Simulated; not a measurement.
Computed with an electronic-structure code on PBE0-D4/def2-TZVP structures; ΔE is electronic, products minus reactants. CCSD(T)/CBS is the MP2 limit (def2-TZVPP, def2-QZVPP) plus CCSD(T) − MP2 in def2-TZVPP, frozen cores. This one scheme is used for every species. Functionals use def2-TZVPP. Each species was taken in one conformer, which may not be the lowest.

Reaction (formal exchange of groups at the Si–N bond): `N[Si](O)(F)Cl` + `C#CNC` → `CN[Si](O)(F)Cl` + `C#CN`

```tsv
species	PBE energy (Eh)
`N[Si](O)(F)Cl`	-981.08756
`C#CNC`	-171.83455
`CN[Si](O)(F)Cl`	-1020.34403
`C#CN`	-132.57334
```

Work out ΔE.

ΔE = (-1020.34403) + (-132.57334) − (-981.08756) − (-171.83455) = 0.00474 Eh = +12.4 kJ/mol. CCSD(T)/CBS gives +11.6 kJ/mol.

Largest T1 diagnostic among the species: 0.012.

Wall time of a run on species here: CCSD(T)/def2-QZVPP single point, 2.9 min. It ran on 2 threads (processor not recorded). Development build of the program.
